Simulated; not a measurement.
Question: Cn, 112 electrons, occupied as [Rn] 5f14 6d10 7s2 (a chosen configuration; the ground configuration is not known). Calculated with a radial shooting solver on a logarithmic mesh with Libxc functionals: Dirac Kohn-Sham, PBE, spin-unpolarised, spherical densities, point nucleus. Some entries of the table are withheld. Estimate them.

| orbital | occ. | eigenvalue (eV) | <r^2> (bohr^2) | <1/r> (bohr^-1) |
|---|---|---|---|---|
| 1s1/2 | 2 | -192962.9 | 0.0001385 | 192.6 |
| 2s1/2 | 2 | -39213.51 | 0.001972 | 51.46 |
| 2p1/2 | 2 | -37959.70 | 0.001280 | 51.00 |
| 2p3/2 | 4 | -27051.47 | 0.002434 | 28.75 |
| 3s1/2 | 2 | -10487.72 | (1) | 17.86 |
| 3p1/2 | 2 | -9937.115 | 0.01150 | 17.64 |
| 3p3/2 | 4 | -7298.686 | 0.01751 | 11.71 |
| 3d3/2 | 4 | -6534.893 | 0.01281 | 11.61 |
| 3d5/2 | 6 | -6087.557 | 0.01432 | 10.75 |
| 4s1/2 | 2 | -2987.660 | 0.05902 | 7.541 |
| 4p1/2 | 2 | (2) | 0.05758 | 7.385 |
| 4p3/2 | 4 | (3) | 0.08178 | 5.375 |
| 4d3/2 | 4 | -1607.900 | 0.07763 | 5.207 |
| 4d5/2 | 6 | -1487.553 | 0.08446 | 4.899 |
| 4f5/2 | 6 | -1000.508 | 0.07236 | 4.685 |
| 4f7/2 | 8 | -965.1328 | 0.07536 | 4.571 |
| 5s1/2 | 2 | -769.9178 | 0.2287 | 3.463 |
| 5p1/2 | 2 | (4) | 0.2386 | 3.332 |
| 5p3/2 | 4 | (5) | 0.3356 | 2.556 |
| 5d3/2 | 4 | -287.6859 | (6) | 2.352 |
| 5d5/2 | 6 | -257.5667 | (7) | 2.225 |
| 6s1/2 | 2 | -136.1568 | 0.9557 | (8) |
| 6p1/2 | 2 | -96.4874 | 1.104 | 1.406 |
| 5f5/2 | 6 | -74.8844 | 0.5757 | 1.850 |
| 5f7/2 | 8 | -68.5789 | 0.6043 | 1.801 |
| 6p3/2 | 4 | -52.3486 | 1.705 | 1.067 |
| 6d3/2 | 4 | -10.0746 | (9) | 0.7841 |
| 7s1/2 | 2 | -9.5016 | 6.795 | 0.5280 |
| 6d5/2 | 6 | -6.9110 | (10) | 0.7146 |

Answer: 
(1) 3s1/2 <r^2> (bohr^2): 0.01309
(2) 4p1/2 eigenvalue (eV): -2730.185
(3) 4p3/2 eigenvalue (eV): -1979.025
(4) 5p1/2 eigenvalue (eV): -657.5367
(5) 5p3/2 eigenvalue (eV): -442.9682
(6) 5d3/2 <r^2> (bohr^2): 0.3793
(7) 5d5/2 <r^2> (bohr^2): 0.4134
(8) 6s1/2 <1/r> (bohr^-1): 1.530
(9) 6d3/2 <r^2> (bohr^2): 3.248
(10) 6d5/2 <r^2> (bohr^2): 3.952

The run behind this took 0.3 s on one thread (processor not recorded).
